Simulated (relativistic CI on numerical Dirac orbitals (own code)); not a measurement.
## Sensitivity of the levels of Cf⁸⁴⁺ to α and to the nuclear radius

Method of calculation: Dirac-Coulomb-Breit CI, separate exchange-only KLI orbitals for each configuration, derivatives by finite differences, unscaled Slater integrals, QED left out (own radial code, finite nucleus).

Configurations in the expansion (outside the closed core [Ne]): 3s2.3p2, 3s2.3p.3d, 3s.3p3, 3s2.3d2, 3p4, 3s.3p2.3d, 3p2.3d2, 3s.3p.3d2. Levels of other configurations are missing.

With x = (α/α₀)² − 1 an excitation energy changes as ω = ω₀ + qx; K = 2q/ω₀ is the relative enhancement. Terms are leading LS components, so labels can repeat. The field-shift factor is F = δν/δ⟨r²⟩ for the transition from the lowest level.

Lowest level 3s2.3p2 3P_0.

| Level | ω₀ (cm⁻¹) | q (cm⁻¹) | K | F (GHz/fm²) |
| --- | --- | --- | --- | --- |
| 3s2.3p2 3P_1 | 11540661 | 1.734e+07 | 3 | -12100 |
| 3s2.3p2 1D_2 | 11639218 | 1.731e+07 | 2.98 | -12200 |
| 3s.3p3 3P°_2 | 13853947 | 1.824e+07 | 2.63 | -83900 |
| 3s.3p3 1P°_1 | 14093872 | 1.802e+07 | 2.56 | -60600 |
| 3s2.3p.3d 3F°_2 | 14106923 | 1.756e+07 | 2.49 | -14500 |
| 3s2.3p.3d 3D°_1 | 14752120 | 1.795e+07 | 2.43 | -38600 |
| 3s.3p2.3d 3D_1 | 16469418 | 1.851e+07 | 2.25 | -86800 |
| 3s.3p2.3d 3D_2 | 16561569 | 1.853e+07 | 2.24 | -86900 |
| 3s2.3p.3d 3P°_2 | 16726691 | 2.01e+07 | 2.4 | -12300 |
| 3s2.3p.3d 3F°_3 | 16756039 | 2.011e+07 | 2.4 | -11600 |
| 3s.3p2.3d 3D_3 | 19041328 | 2.105e+07 | 2.21 | -86700 |
| 3s.3p2.3d 3D_2 | 19213123 | 2.11e+07 | 2.2 | -86900 |
| 3s2.3p2 3P_2 | 23280944 | 3.473e+07 | 2.98 | -25100 |

At this charge energies of transitions that change n are usually good to better than 1 %, and those within a shell (Δn = 0) to a few per cent.
